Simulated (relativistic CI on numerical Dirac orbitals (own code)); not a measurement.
One change at a time: Db⁴⁶⁺

Base calculation: Dirac-Coulomb-Breit CI, orbitals from a KLI potential per configuration, model QED, unscaled Slater integrals.

Configurations in the expansion (outside the closed core [Ar] 3d10): 4s2 4p6 4d10 4f13, 4s2 4p6 4d9 4f14, 4s2 4p6 4d10 4f12 5s, 4s2 4p6 4d10 4f11 5s2, 4s2 4p6 4d10 4f12 5p, 4s2 4p5 4d10 4f14, 4s2 4p6 4d10 4f11 5s 5p, 4s2 4p6 4d10 4f12 5d, 4s2 4p6 4d9 4f13 5s, 4s2 4p6 4d10 4f11 5p2, 4s2 4p6 4d10 4f11 5s 5d, 4s2 4p6 4d9 4f12 5s2, 4s 4p6 4d10 4f14, 4s2 4p6 4d8 4f14 5s, 4s2 4p6 4d10 4f12 5f, 4s2 4p6 4d10 4f11 5p 5d, 4s2 4p6 4d9 4f12 5s 5p, 4s2 4p6 4d9 4f13 5p, 4s2 4p6 4d8 4f14 5p, 4s2 4p6 4d10 4f12 6s, 4s2 4p6 4d10 4f12 5g, 4s2 4p6 4d10 4f11 5d2, 4s2 4p6 4d9 4f12 5p2, 4s2 4p6 4d8 4f13 5s2, 4s2 4p6 4d10 4f12 6p, 4s2 4p6 4d9 4f13 5d, 4s2 4p5 4d10 4f12 5s2, 4s2 4p6 4d8 4f14 5d, 4s2 4p5 4d10 4f13 5s, 4s2 4p6 4d10 4f12 6d, 4s2 4p5 4d9 4f14 5s, 4s2 4p6 4d10 4f12 7s, 4s2 4p6 4d9 4f13 6s, 4p6 4d10 4f14 5s. Levels of other configurations are missing.

Variants: (1) one mean potential for all configurations; (2) only the first 3 configurations. Shifts of the energy above 4s2 4p6 4d10 4f13 2F°_7/2, in eV, for the lowest level and the first level of each name with at least 55 % of one term (blank where a level changes its place among those of its configuration and J or its character, or is not in the variant):

```
                        Level     Base    Δ(1)    Δ(2)
    4s2 4p6 4d10 4f13 2F°_7/2    0.000   0.000   0.000
    4s2 4p6 4d10 4f13 2F°_5/2   26.148  -0.021  -0.013
 4s2 4p6 4d10 4f12 5s 4H_13/2  342.815  +0.087  +0.195
 4s2 4p6 4d10 4f12 5s 2H_11/2  344.799  +0.105  +0.269
  4s2 4p6 4d10 4f12 5s 4F_9/2  345.024  +0.075  +0.427
  4s2 4p6 4d10 4f12 5s 4H_9/2  368.963  +0.205  +0.287
 4s2 4p6 4d10 4f12 5s 4H_11/2  368.964  +0.209  +0.171
  4s2 4p6 4d10 4f12 5s 4F_7/2  370.939  +0.189  +0.436
  4s2 4p6 4d10 4f12 5s 4F_5/2  372.288  +0.193  +0.451
  4s2 4p6 4d10 4f12 5s 4P_5/2  378.439  +0.166  +0.603
 4s2 4p6 4d10 4f12 5s 2I_13/2  380.183  +0.157  +0.229
 4s2 4p6 4d10 4f12 5s 2I_11/2  380.329  +0.159  +0.345
  4s2 4p6 4d10 4f12 5s 4P_3/2  382.734  +0.143  +0.736
  4s2 4p6 4d10 4f12 5s 2P_1/2  384.128  +0.152  +0.718
  4s2 4p6 4d10 4f12 5s 4H_7/2  395.783  +0.310  +0.365
  4s2 4p6 4d10 4f12 5s 2S_1/2  418.223  +0.201  +1.307
4s2 4p6 4d10 4f12 5p 4G°_11/2  440.938  +0.018        
      4s2 4p6 4d9 4f14 2D_5/2  464.816  +0.079  +1.041
4s2 4p6 4d10 4f12 5p 2K°_13/2  478.106  +0.092        
4s2 4p6 4d10 4f12 5p 2H°_11/2  478.878  +0.101        
      4s2 4p6 4d9 4f14 2D_3/2  556.250  -0.025  +1.263
4s2 4p6 4d10 4f12 5p 4I°_15/2  628.304  +0.294
```

At this charge energies of transitions that change n are usually good to better than 1 %, and those within a shell (Δn = 0) to a few per cent.

Ionisation energy from the two ground configurations alone: base 2428.07 eV.

LS names give the leading component of a level, which can be under half, so a name can repeat, a term be missing and a line seem to break the LS rules.

Run times: 3 timed runs behind this took 0.16 to 13 s of wall time each, on one thread (processor not recorded).
